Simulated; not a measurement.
Minus the highest occupied eigenvalue as an estimate of the ionisation energy, Pa40+ to Pa59+. The LB94 potential has the -1/r tail that LDA and GGA lack but no energy functional. All-electron calculation, non-relativistic Kohn-Sham, LB94 model potential, spin-polarised, spherical densities, point nucleus; open shells are filled with parallel spins first (spin-orbit coupling, left out, can overturn this in heavy ions); relativity is left out, which matters for an element this heavy. Program: a radial shooting solver on a logarithmic mesh with Libxc functionals.

| species | configuration | HOMO | -e(HOMO) (eV) | <r> (bohr) | IE, NIST (eV) | kind |
|---|---|---|---|---|---|---|
| Pa40+ | [Kr] 4d10 4f5 | 4f up | 1845.2 | 0.312 | 1830 | theory |
| Pa41+ | [Kr] 4d10 4f4 | 4f up | 1916.6 | 0.309 | 1910 | theory |
| Pa42+ | [Kr] 4d10 4f3 | 4f up | 1988.9 | 0.306 | 1980 | theory |
| Pa43+ | [Kr] 4d10 4f2 | 4f up | 2062.1 | 0.303 | 2060 | theory |
| Pa44+ | [Kr] 4d10 4f1 | 4f up | 2136.3 | 0.301 | 2130 | theory |
| Pa45+ | [Kr] 4d10 | 4d | 2489.5 | 0.328 | 2483 | theory |
| Pa46+ | [Kr] 4d9 | 4d down | 2558.5 | 0.326 | 2550 | theory |
| Pa47+ | [Kr] 4d8 | 4d down | 2628.0 | 0.324 | 2620 | theory |
| Pa48+ | [Kr] 4d7 | 4d down | 2698.1 | 0.322 | 2696 | theory |
| Pa49+ | [Kr] 4d6 | 4d down | 2768.7 | 0.320 | 2766 | theory |
| Pa50+ | [Kr] 4d5 | 4d up | 2850.6 | 0.319 | 2837 | theory |
| Pa51+ | [Kr] 4d4 | 4d up | 2922.7 | 0.317 | 2968 | theory |
| Pa52+ | [Kr] 4d3 | 4d up | 2995.3 | 0.315 | 3040 | theory |
| Pa53+ | [Kr] 4d2 | 4d up | 3068.5 | 0.313 | 3119 | theory |
| Pa54+ | [Kr] 4d1 | 4d up | 3142.1 | 0.311 | 3193 | theory |
| Pa55+ | [Kr] | 4p | 3421.2 | 0.324 | 3488 | theory |
| Pa56+ | [Ar] 3d10 4s2 4p5 | 4p down | 3492.6 | 0.323 | 3558 | theory |
| Pa57+ | [Ar] 3d10 4s2 4p4 | 4p down | 3564.6 | 0.321 | 3637 | theory |
| Pa58+ | [Ar] 3d10 4s2 4p3 | 4p up | 3643.8 | 0.320 | 3709 | theory |
| Pa59+ | [Ar] 3d10 4s2 4p2 | 4p up | 3716.6 | 0.319 | 4077 | theory |

Reference values: NIST Atomic Spectra Database (exp. = measured, semi-emp. = semi-empirical, theory = theoretical value adopted there). Relativity is left out here, which matters for elements this heavy. Open shells are spherical and high-spin; term and fine-structure splittings are not resolved.

Timing: 20 timed runs behind this took 0.12 to 0.18 s of wall time each (median 0.14 s), on one thread (processor not recorded).
